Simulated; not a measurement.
The same redistribution along the group F, Cl, Br, I.

Computed with an electronic-structure code on PBE0-D4/def2-TZVP structures; ΔE is electronic, products minus reactants. CCSD(T)/CBS is the MP2 limit (def2-TZVPP, def2-QZVPP) plus CCSD(T) − MP2 in def2-TZVPP, frozen cores. This one scheme is used for every species. DFT in def2-TZVPP. def2 core potentials past Kr. For Br, Ge, I, In outer-core shells are correlated without core-valence functions, which leaves a few kJ/mol of doubt a bond. Scalar relativity is left out up to krypton.

```tsv
reaction	PBE0-D4 (kJ/mol)	HF/CBS(def2) (kJ/mol)	CCSD(T)/CBS(def2) (kJ/mol)
`[F][InH2]` + `C[N]([SiH3])[GeH3]` → `C[N]([GeH3])[InH2]` + `F[SiH3]`	-19	-20	-34
`[Cl][InH2]` + `C[N]([SiH3])[GeH3]` → `C[N]([GeH3])[InH2]` + `[SiH3]Cl`	66	88	56
`[Br][InH2]` + `C[N]([SiH3])[GeH3]` → `C[N]([GeH3])[InH2]` + `[SiH3]Br`	85	111	75
`[InH2][I]` + `C[N]([SiH3])[GeH3]` → `C[N]([GeH3])[InH2]` + `[SiH3]I`	100	129	92
```

Largest T1 diagnostic: 0.016, for `[F][InH2]`.

Wall-clock times of runs on species here: CCSD(T)/def2-QZVPP single point (6 runs), 9 to 89 s each. They ran on 2 to 4 threads of Arm Neoverse V1 or Intel Xeon Platinum 8259CL (where recorded). Some shared hosts; development build.
